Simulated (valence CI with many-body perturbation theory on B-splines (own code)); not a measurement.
# Ra LXVI: magnetic and hyperfine properties of the levels

Calculated by valence CI with perturbative core correlation (CI+MBPT): five valence electrons over a frozen Dirac-Fock core [Ar], radial functions for each j: 7 s, 7 p, 8 d, 6 f, 4 g, 1 h, with the one-electron correlation potential Σ1, the two-electron term Σ2, the three-electron term Σ3, Breit, model QED; selected CI, second order for the rest (own B-spline code, finite nucleus).

The last digits are not significant, and no measured levels were compared; by estimate large intervals hold to a few tenths of a per cent, small ones and those within an open d or f shell to about a per cent. The list stops below the first excitations out of the core. Only levels of the ground parity were solved; by the run's estimate the other parity begins above the list, which can be wrong where configurations are misplaced.

A/g_I is the dipole constant over the nuclear g factor μ/I (μ in nuclear magnetons, uniformly magnetised nucleus), B/Q the quadrupole constant per barn. Both hold the static response of the core; the bare values leave it out. Large factors of s and p1/2 electrons are usually good to 5 to 10 %; those of open d and f shells near neutrality can be off by tens of per cent, and small factors of p3/2, d and f electrons come from cancelling terms and can be off by a factor of two or in sign, in half-filled shells by more. B is blank for J = 1/2, where it vanishes, and for nearly pure S terms. Energies count from the lowest level.

Levels are named by their leading jj configuration (3d3/2^4 stands for four electrons in 3d with j = 3/2), which in mixed levels can hold well under half, so a name can repeat and another be missing. Letters in brackets count levels of one name in rising energy.

```tsv
Level	E (cm⁻¹)	g	A/g_I (MHz)	A/g_I bare	B/Q (MHz/b)	B/Q bare
(3d3/2^4 3d5/2) J=5/2	0	1.225	70100	71700	141000	142000
(3d3/2^3 3d5/2^2) J=5/2 [a]	1178000	1.310	40400	42500	46300	46400
(3d3/2^3 3d5/2^2) J=7/2 [a]	1286100	1.156	80400	81600	147000	148000
(3d3/2^3 3d5/2^2) J=11/2	1291000	1.083	106000	107000	-12900	-13500
(3d3/2^3 3d5/2^2) J=3/2 [a]	1311900	1.108	107000	108000	122000	122000
(3d3/2^3 3d5/2^2) J=9/2	1356300	1.120	93700	94700	153000	154000
(3d3/2^3 3d5/2^2) J=5/2 [b]	1401500	1.116	96300	97400	-15400	-15400
(3d3/2^3 3d5/2^2) J=7/2 [b]	1442000	1.055	115000	116000	-166000	-167000
(3d3/2^3 3d5/2^2) J=1/2	1456300	1.713	-57200	-53000		
(3d3/2^3 3d5/2^2) J=3/2 [b]	1640600	0.803	184000	183000	-168000	-169000
(3d3/2^2 3d5/2^3) J=5/2	2452500	1.328	26400	28500	5300	5350
(3d3/2^2 3d5/2^3) J=11/2	2537000	1.086	102000	103000	1420	1440
(3d3/2^2 3d5/2^3) J=7/2	2541700	1.202	67600	69000	-3450	-3470
```

Timing: the calculation behind this took 1.7 min on one thread of Intel Xeon 6975P-C (Granite Rapids). The host was shared, so the time is rough.
